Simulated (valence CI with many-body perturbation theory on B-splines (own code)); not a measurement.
E1 transitions of Po²⁺

Method: configuration interaction combined with many-body perturbation theory (CI+MBPT): four valence electrons over a frozen Dirac-Fock core [Xe] 4f14 5d10, radial functions for each j: 11 s, 11 p, 9 d, 7 f, 5 g, 2 h, 1 i, with the one-electron correlation potential Σ1 (screened to all orders), the two-electron term Σ2, the three-electron term Σ3, Breit, model QED; selected single and double excitations, second order for the rest, scaled by the run's own slope (own B-spline code, finite nucleus).

No measured spectrum was set against this ion. As an estimate, levels hold to about 250 cm⁻¹ or 0.2 % of their energy and the worst to 1 %, as in measured heavy ions of charge 2 to 7. Core correlation moves these levels by up to 10000 cm⁻¹, and in measured spectra 5 to 20 % of such shifts remained as error; rates that hang on mixing are uncertain with them. Among the levels kept, up to 280 cm⁻¹ of a level comes from second order outside the variational space, and about a tenth of that is noise between levels of different J, which matters for small intervals.

Lines 151 to 200 of 277 in falling wavelength, among levels below 183117 cm⁻¹, chosen from the strongest by gf and those to the six lowest levels. Wavelengths and rates use the calculated energies, so an error of 200 cm⁻¹ moves a line at 214.6 nm by 0.43 % and its rate by three times that or more. Electric multipoles are in the length gauge, E1 and E2 with the static RPA response of the core. Weak lines are less certain than strong ones. Lines between different terms over intervals too small for the method are left out, as are lines whose strength nearly cancels. Where a level lies close to another of its J and parity, the split of strength between their lines is uncertain. The highest levels of a list are the least certain.

Levels are named by their leading jj configuration (3d3/2^4 stands for four electrons in 3d with j = 3/2), which in mixed levels can hold well under half, so a name can repeat and another be missing. Letters in brackets count levels of one name in rising energy.

```
λ vac (nm)                       Upper                       Lower   A (s⁻¹)  S (a.u.) with core polarisation  S without
     214.6      (5f5/2 6s^2 6p3/2) J=2  (6s 6p1/2 6p3/2^2) J=1 [a]  1.40e+08                         3.41e+00   3.67e+00
     212.6      (6s 6p1/2^2 6p3/2) J=2          (6s^2 6p3/2^2) J=2  1.09e+06                         2.60e-02   3.95e-02
     209.1      (5f5/2 6s^2 6p3/2) J=1  (6s 6p1/2 6p3/2^2) J=1 [a]  1.27e+08                         1.72e+00   1.86e+00
     208.8     (6s^2 6p1/2 7s) J=1 [b]          (6s^2 6p3/2^2) J=0  5.04e+03                         6.79e-05   2.63e-05
     208.2      (5f7/2 6s^2 6p3/2) J=2         (6s^2 6p3/2 7s) J=1  1.10e+08                         2.46e+00   2.61e+00
     201.2      (5f5/2 6s^2 6p3/2) J=1      (6s 6p1/2 6p3/2^2) J=0  1.56e+08                         1.89e+00   2.05e+00
     194.0      (5f7/2 6s^2 6p3/2) J=4      (6s 6p1/2 6p3/2^2) J=3  2.42e+08                         7.83e+00   8.59e+00
     190.2      (6s^2 6p1/2 6f7/2) J=3  (6s 6p1/2 6p3/2^2) J=2 [a]  1.63e+08                         3.87e+00   4.12e+00
     186.5      (5f7/2 6s^2 6p3/2) J=3      (6s 6p1/2 6p3/2^2) J=3  6.19e+07                         1.39e+00   1.52e+00
     181.6      (5f5/2 6s^2 6p1/2) J=3      (6s 6p1/2^2 6p3/2) J=2  5.03e+06                         1.04e-01   1.14e-01
     177.9      (5f7/2 6s^2 6p1/2) J=3      (6s 6p1/2^2 6p3/2) J=2  9.46e+07                         1.84e+00   2.03e+00
     173.8      (5f5/2 6s^2 6p1/2) J=2      (6s 6p1/2^2 6p3/2) J=2  1.20e+07                         1.55e-01   1.71e-01
     171.5     (6s^2 6p1/2 7s) J=1 [a]          (6s^2 6p3/2^2) J=2  1.16e+05                         8.68e-04   3.40e-04
     168.1     (6s^2 6p1/2 7s) J=1 [b]          (6s^2 6p3/2^2) J=2  6.85e+06                         4.81e-02   6.58e-02
     162.3      (6s^2 6p1/2 6d3/2) J=2          (6s^2 6p3/2^2) J=2  1.10e+06                         1.16e-02   7.65e-03
     161.9      (6s^2 6p3/2 7p1/2) J=1      (6s 6p1/2^2 6p3/2) J=2  3.91e+05                         2.45e-03   2.69e-03
     160.0      (6s^2 6p3/2 7p1/2) J=2      (6s 6p1/2^2 6p3/2) J=2  5.46e+03                         5.52e-05   8.00e-05
     157.6      (6s^2 6p1/2 6d3/2) J=1          (6s^2 6p3/2^2) J=0  3.37e+06                         1.95e-02   2.46e-02
     150.6      (6s^2 6p1/2 6d5/2) J=3          (6s^2 6p3/2^2) J=2  3.60e+06                         4.25e-02   8.17e-02
     149.7      (6s^2 6p3/2 7p3/2) J=3      (6s 6p1/2^2 6p3/2) J=2  1.45e+06                         1.68e-02   1.94e-02
     148.5      (6s^2 6p3/2 7p3/2) J=1      (6s 6p1/2^2 6p3/2) J=2  5.78e+05                         2.80e-03   2.64e-03
     145.3      (6s^2 6p3/2 7p3/2) J=2      (6s 6p1/2^2 6p3/2) J=2  1.25e+05                         9.49e-04   1.10e-03
     141.1      (6s 6p1/2^2 6p3/2) J=2      (6s^2 6p1/2 6p3/2) J=2  2.00e+07                         1.39e-01   2.46e-01
     138.1      (6s^2 6p1/2 8p1/2) J=1      (6s 6p1/2^2 6p3/2) J=2  8.39e+05                         3.27e-03   3.23e-03
     133.2      (6s^2 6p1/2 6d3/2) J=1          (6s^2 6p3/2^2) J=2  4.51e+07                         1.58e-01   1.68e-01
     133.0      (6s 6p1/2^2 6p3/2) J=2      (6s^2 6p1/2 6p3/2) J=1  1.04e+07                         6.02e-02   1.40e-01
     132.9         (6s^2 6p3/2 7s) J=1          (6s^2 6p3/2^2) J=0  1.06e+08                         3.68e-01   3.67e-01
     132.7      (6s^2 6p1/2 8p3/2) J=1      (6s 6p1/2^2 6p3/2) J=2  2.68e+07                         9.28e-02   9.12e-02
     132.3      (6s^2 6p1/2 8p3/2) J=2      (6s 6p1/2^2 6p3/2) J=2  1.34e+06                         7.67e-03   7.39e-03
     131.2  (6s 6p1/2 6p3/2^2) J=2 [a]          (6s^2 6p3/2^2) J=2  3.52e+05                         1.96e-03   1.61e-03
     122.7      (6s^2 6p1/2 6f5/2) J=3      (6s 6p1/2^2 6p3/2) J=2  2.09e+05                         1.33e-03   1.88e-03
     122.3      (6s^2 6p1/2 6f7/2) J=3      (6s 6p1/2^2 6p3/2) J=2  9.37e+06                         5.92e-02   7.78e-02
     122.2      (6s^2 6p1/2 6f5/2) J=2      (6s 6p1/2^2 6p3/2) J=2  1.73e+06                         7.81e-03   1.03e-02
     121.8     (6s^2 6p1/2 7s) J=1 [a]      (6s^2 6p1/2 6p3/2) J=2  2.05e+08                         5.47e-01   4.02e-01
     120.0     (6s^2 6p1/2 7s) J=1 [b]      (6s^2 6p1/2 6p3/2) J=2  1.23e+09                         3.14e+00   3.35e+00
     119.1      (5f7/2 6s^2 6p3/2) J=3      (6s 6p1/2^2 6p3/2) J=2  2.68e+07                         1.56e-01   1.90e-01
     117.8      (5f5/2 6s^2 6p3/2) J=2      (6s 6p1/2^2 6p3/2) J=2  4.53e+06                         1.83e-02   2.15e-02
     117.4         (6s^2 6p3/2 7s) J=2          (6s^2 6p3/2^2) J=2  6.61e+08                         2.64e+00   2.47e+00
     117.3  (6s 6p1/2 6p3/2^2) J=1 [a]          (6s^2 6p3/2^2) J=2  7.83e+08                         1.87e+00   1.97e+00
     117.1      (6s^2 6p1/2 6d3/2) J=2      (6s^2 6p1/2 6p3/2) J=2  1.81e+08                         7.17e-01   7.67e-01
     117.0  (6s 6p1/2 6p3/2^2) J=1 [b]          (6s^2 6p3/2^2) J=0  3.58e+08                         8.50e-01   8.16e-01
     116.2      (5f5/2 6s^2 6p3/2) J=1      (6s 6p1/2^2 6p3/2) J=2  3.55e+05                         8.25e-04   9.29e-04
     115.7     (6s^2 6p1/2 7s) J=1 [a]      (6s^2 6p1/2 6p3/2) J=1  4.11e+08                         9.42e-01   1.01e+00
     115.6         (6s^2 6p1/2 7s) J=0      (6s^2 6p1/2 6p3/2) J=1  1.91e+09                         1.46e+00   1.43e+00
     115.4      (6s^2 6p3/2 6d3/2) J=2          (6s^2 6p3/2^2) J=2  2.16e+08                         8.18e-01   9.90e-01
     115.2         (6s^2 6p3/2 7s) J=1          (6s^2 6p3/2^2) J=2  6.85e+08                         1.55e+00   1.39e+00
     115.1      (6s^2 6p1/2 6d5/2) J=2      (6s^2 6p1/2 6p3/2) J=2  5.31e+07                         2.00e-01   2.10e-01
     114.1     (6s^2 6p1/2 7s) J=1 [b]      (6s^2 6p1/2 6p3/2) J=1  5.22e+07                         1.15e-01   9.09e-02
     113.9      (5f7/2 6s^2 6p3/2) J=2      (6s 6p1/2^2 6p3/2) J=2  2.00e+03                         7.28e-06   1.90e-06
     113.5      (6s^2 6p3/2 6d3/2) J=1          (6s^2 6p3/2^2) J=0  9.05e+07                         1.96e-01   1.70e-01
```

Cost: the run behind this took 8.6 min on one thread of Intel Xeon at 2.3 GHz. The host was shared with other jobs, which can slow a run.
